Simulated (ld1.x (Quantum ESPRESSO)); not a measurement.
**Pseudopotential generation for americium (Am): TM, PBE, fully relativistic.**

Input for ld1.x (Quantum ESPRESSO) 7.5:

```
&input
   title='Am', zed=95., rel=2, dft='PBE', iswitch=3,
   config='[Rn] 5f6.5 6d0.5 7s2 7p0', rel_dist='average',
   nld=7, rlderiv=4.55, eminld=-6.0, emaxld=5.0, deld=0.02
 /
 &inputp
   pseudotype=2, tm=.true., lloc=0,
   nlcc=.false.,
   file_pseudopw='Am.UPF', file_wfcaegen='ae.wfc', file_wfcncgen='nc.wfc', file_beta='beta', file_chi='chi'
 /
4
6P  2  1   6.00   0.00  1.55  1.55  0.0
6D  3  2   0.50   0.00  4.20  4.20  0.0
5F  4  3   6.50   0.00  1.50  1.50  0.0
6S  1  0   2.00   0.00  2.10  2.10  0.0
 &test
   configts(1)='5f6.5 6s2 6p6 6d0.5 7s2 7p0'
 /
```

Command:

```bash
ld1.x < Am.in > Am.out
```

The program printed (shortened: banner, matrices, multipoles, cross overlaps and the repeated all-electron block are left out):

```
[... start of the log left out ...]
 state nlj           6           2   2.5000000000000000       not converged
 state nlj           7           1  0.50000000000000000       not converged
 state nlj           7           1   1.5000000000000000       not converged
 state nlj           5           3   2.5000000000000000       not converged
 state nlj           5           3   3.5000000000000000       not converged
 state nlj           6           2   1.5000000000000000       not converged
 state nlj           6           2   2.5000000000000000       not converged
 state nlj           7           1  0.50000000000000000       not converged
 state nlj           7           1   1.5000000000000000       not converged
     Computing logarithmic derivative in   4.54893

       Warning: n=4, l=3 expected 0 nodes, found 1
       Setting wfc to zero for this iteration
       (This warning will only be printed once per wavefunction)

       Warning: n=3, l=2 expected 0 nodes, found 1
       Setting wfc to zero for this iteration
       (This warning will only be printed once per wavefunction)

       Warning: n=2, l=0 expected 1 nodes, found 0
       Setting wfc to zero for this iteration
       (This warning will only be printed once per wavefunction)

       Warning: n=1, l=0 expected 0 nodes, found 1
       Setting wfc to zero for this iteration
       (This warning will only be printed once per wavefunction)

     [... 2 repeated lines left out ...]
       (This warning will only be printed once per wavefunction)

 %%%%%%%%%%%%%%%%%%%%%%%%%%%%%%%%%%%%%%%%%%%%%%%%%%%%%%%%%%%%%%%%%%%%%%%%%%%%%%
     Error in routine run_pseudo (1):
     Errors in PS-KS equation
 %%%%%%%%%%%%%%%%%%%%%%%%%%%%%%%%%%%%%%%%%%%%%%%%%%%%%%%%%%%%%%%%%%%%%%%%%%%%%%

     stopping ...
```

The run stopped because the pseudo-atom solver did not find the valence states with the expected number of nodes, which is the usual sign of a ghost state.

The run took about 1.3 s on one core of a shared server CPU.
